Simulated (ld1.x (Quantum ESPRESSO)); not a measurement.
Plane-wave convergence, TM potential for holmium (Ho)

holmium, norm-conserving Troullier–Martins (Kleinman–Bylander form), made with ld1.x (Quantum ESPRESSO) 7.5 (PW91, scalar-relativistic). Core [Kr] 4d10, reference 4f10 5s2 5p6 5d1 6s2 6p0. Waves: 5p (bound): rc 1.55 bohr; 5d (bound): rc 1.90 bohr; 4f (bound): rc 1.05 bohr; 5s (bound): rc 1.45 bohr. Local part: the s channel. Core correction: none.

Occupied shells without a wave of their own: 6s. They enter only through the test configuration that unscreens the potential.

The pseudo-atom Hamiltonian at the reference potential is diagonalised in spherical Bessel functions j_l(qr) that vanish at 20 bohr, with q² up to the cutoff. All-electron valence levels (Ry): 5p -2.1444, 6p -0.1004, 5d -0.1651, 4f -0.6918, 5s -4.0027, 6s -0.3219.

Task: How do the lowest levels (Ry) of each channel move with the cutoff, and are there ghosts?

Result:

```csv
cutoff (Ry),p #1,p #2,p #3,d #1,f #1,f #2,s #1,s #2,s #3,Σ f·Δε (mRy)
8,-1.9579,-0.0873,0.0546,-0.0968,0.1013,0.2050,-3.3882,-0.2703,0.0041,10459.0
18,-2.0691,-0.0964,0.0511,-0.1634,0.1013,0.2049,-3.8410,-0.3078,-0.0022,8744.6
35,-2.1381,-0.1004,0.0496,-0.1650,0.1012,0.2048,-3.9708,-0.3264,-0.0053,8031.9
55,-2.1421,-0.1008,0.0495,-0.1651,0.1012,0.2048,-3.9916,-0.3276,-0.0054,7963.7
90,-2.1443,-0.1009,0.0494,-0.1651,0.1012,0.2048,-4.0014,-0.3288,-0.0056,7928.5
140,-2.1444,-0.1009,0.0494,-0.1651,0.1012,0.2045,-4.0027,-0.3289,-0.0056,7924.9
230,-2.1444,-0.1009,0.0494,-0.1651,-0.6058,0.1013,-4.0028,-0.3289,-0.0056,854.5
400,-2.1444,-0.1009,0.0494,-0.1651,-0.6913,0.1013,-4.0028,-0.3289,-0.0056,0.0
```

Result: no extra level below or beside the all-electron valence levels (p, d, f, s tested); 10 mRy is reached at over 300 Ry and 1 mRy at over 300 Ry.

1 of 7 tests not solved or not reliable.

The run behind this took 8 s of wall time on one thread (processor not recorded).
